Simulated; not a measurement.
Start from `C[O][Al]([OH])[O][SiH3]` and change one element to get `C[O][In]([OH])[O][SiH3]`.

PBE0-D4/def2-TZVP geometries, multiplicity 1. Each molecule was computed in one conformer, which needn't be the lowest.

Elements past krypton have def2 core potentials.

| property | `C[O][Al]([OH])[O][SiH3]` |
| --- | --- |
| HOMO–LUMO gap (ωB97M-V/def2-TZVPP) / eV | 11.64 |
| size of the dipole moment (B3LYP/def2-TZVPP) / D | 1.47 |
| LUMO energy (PBE0/def2-TZVPP) / eV | -0.58 |
| HOMO–LUMO gap (B3LYP/def2-TZVPP) / eV | 7.10 |
| HOMO energy (ωB97M-V/def2-TZVPP) / eV | -10.64 |
| HOMO energy (PBE0/def2-TZVPP) / eV | -8.21 |

(1) What does the change do to each property? (Best estimate.)

Results:

(1) The calculation gave: 
| property | `C[O][In]([OH])[O][SiH3]` | shift |
| --- | --- | --- |
| HOMO–LUMO gap (ωB97M-V/def2-TZVPP) / eV | 10.13 | -1.51 |
| size of the dipole moment (B3LYP/def2-TZVPP) / D | 0.53 | -0.94 |
| LUMO energy (PBE0/def2-TZVPP) / eV | -2.14 | -1.56 |
| HOMO–LUMO gap (B3LYP/def2-TZVPP) / eV | 5.31 | -1.79 |
| HOMO energy (ωB97M-V/def2-TZVPP) / eV | -10.42 | 0.22 |
| HOMO energy (PBE0/def2-TZVPP) / eV | -8.01 | 0.20 |

With PBE0 the HOMO rises by 0.20 eV and the LUMO falls by 1.56 eV, so the gap narrows by about 1.76 eV. PBE moves the HOMO by 0.19 eV and ωB97M-V by 0.22 eV. Dipoles are sizes alone; their direction can turn.

B3LYP here is the variant with VWN-RPA as its local correlation; programs differ in this.

Positive LUMOs are unbound, so they and the gaps depend on the basis.

Wall times of runs on species here (13 atoms): PBE0-D4/def2-TZVPP single point (2 runs), 2.9 to 12 s each on 2 threads, plus one NVIDIA H100 GPU for one of the runs; PBE0-D4/def2-TZVP vibrational analysis, 93 s on one NVIDIA H100 GPU, with 2 threads. The processor was AMD EPYC 7R13 (where recorded). Some hosts and some GPUs were shared with other jobs. The program was a development build.
